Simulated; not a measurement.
Reactions of CH4BF2Sb (`FB(F)[CH2][SbH2]`).

Program: an electronic-structure code. Geometries: PBE0-D4/def2-TZVP. ΔE: electronic, gas phase. CCSD(T)/CBS adds triple-zeta CCSD(T) − MP2 to the extrapolated MP2 energy (def2 sets, frozen cores). This one scheme is used for every species. Functionals use def2-TZVPP. B3LYP here is the variant with VWN-RPA as its local correlation; programs differ in this. def2 core potentials past Kr. For Sb outer-core shells are correlated without core-valence functions, which leaves a few kJ/mol of doubt a bond. One conformer a species, not always the lowest.

```tsv
reaction	B3LYP-D4 (kJ/mol)	HF/CBS(def2) (kJ/mol)	B2PLYP (kJ/mol)	CCSD(T)/CBS(def2) (kJ/mol)
`FB(F)[CH2][SbH2]` + CH₄ → `CCB(F)F` + stibine	47	33	46	50
`FB(F)[CH2][SbH2]` + `CCO[SiH3]` → `FB(F)O[SiH3]` + `CC[CH2][SbH2]`	-135	-147	-138	-142
`FB(F)[CH2][SbH2]` + `C=N` → `C=NB(F)F` + `[CH3][SbH2]`	-43	-48	-41	-32
`FB(F)[CH2][SbH2]` + NH₃ → `NB(F)F` + `[CH3][SbH2]`	-88	-102	-90	-82
`FB(F)[CH2][SbH2]` + `C#CO` → `C#C[O][SbH2]` + `CB(F)F`	-38	-45	-37	-27
`FB(F)[CH2][SbH2]` + `N[SiH](O)Cl` → `N[Si](O)(Cl)[SbH2]` + `CB(F)F`	-45	-32	-39	-40
`FB(F)[CH2][SbH2]` + `C=CB(N)[SiH3]` → `N[B]([SiH3])[SbH2]` + `C=CCB(F)F`	29	26	28	25
`FB(F)[CH2][SbH2]` + NH₃ → `[NH2][SbH2]` + `CB(F)F`	11	0	9	16
`FB(F)[CH2][SbH2]` + H–F → boron trifluoride + `[CH3][SbH2]`	-113	-140	-118	-106
`FB(F)[CH2][SbH2]` + `C=CSC` → `C[S][SbH2]` + `C=CCB(F)F`	-44	-59	-43	-44
```

Largest T1 diagnostic: 0.015, for `C#C[O][SbH2]`.

Wall-clock times of runs on species here (2 to 13 atoms): PBE0-D4/def2-TZVPP single point (25 runs), 0.15 to 6 s each; PBE0-D4/def2-TZVP vibrational analysis (23 runs), 1.2 s to 3.6 min each. They ran on 2 to 4 threads of various AMD EPYC, Arm Neoverse and Intel Xeon processors (where recorded). Some hosts were shared with other jobs. The program was a development build.
